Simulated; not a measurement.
Consider the redistribution: `O[BH][SnH2][F]` + `BC(=C)S` → `[F][SnH2][SH]` + `BC(=C)BO`.

Calculated with an electronic-structure code (gas phase, PBE0-D4/def2-TZVP geometries, no zero-point term in ΔE). CBS: MP2 limit from def2 TZ/QZ plus the TZ coupled-cluster correction, frozen cores. Functionals use def2-TZVPP. def2 core potentials past Kr. For Sn outer-core shells are correlated without core-valence functions, which leaves a few kJ/mol of doubt a bond. One conformer a species, not always the lowest.

```
         species  BHLYP-D4 energy (Eh)
`O[BH][SnH2][F]`            -416.61477
       `BC(=C)S`            -502.20986
 `[F][SnH2][SH]`            -714.13760
      `BC(=C)BO`            -204.73418
```

Question: Work out ΔE.

Answer: ΔE = (-714.13760) + (-204.73418) − (-416.61477) − (-502.20986) = -0.04715 Eh = -29.6 kcal/mol. CCSD(T)/CBS gives -27.4 kcal/mol.

Largest T1 diagnostic among the species: 0.015.

From r2SCAN to r2SCAN0 (25 % exact exchange), in def2-TZVPP and without D4, ΔE moves by −1.8 kcal/mol. In def2-TZVPP, CCSD(T) changes the Hartree–Fock value by +7.8 kcal/mol (the triples alone add +1.1 kcal/mol) and MP2 changes it by +7.4 kcal/mol. At CCSD(T), def2-SVP lies +0.8 kcal/mol from the extrapolated value and def2-TZVPP +0.4 kcal/mol.

Wall-clock times of runs on species here (6 to 11 atoms): PBE0-D4/def2-TZVPP single point (4 runs), 1.7 to 3 s each; PBE0-D4/def2-TZVP vibrational analysis (4 runs), 50 s to 2.2 min each. They ran on 2 threads of various AMD EPYC, Arm Neoverse and Intel Xeon processors. The hosts were shared, and the program was a development build.
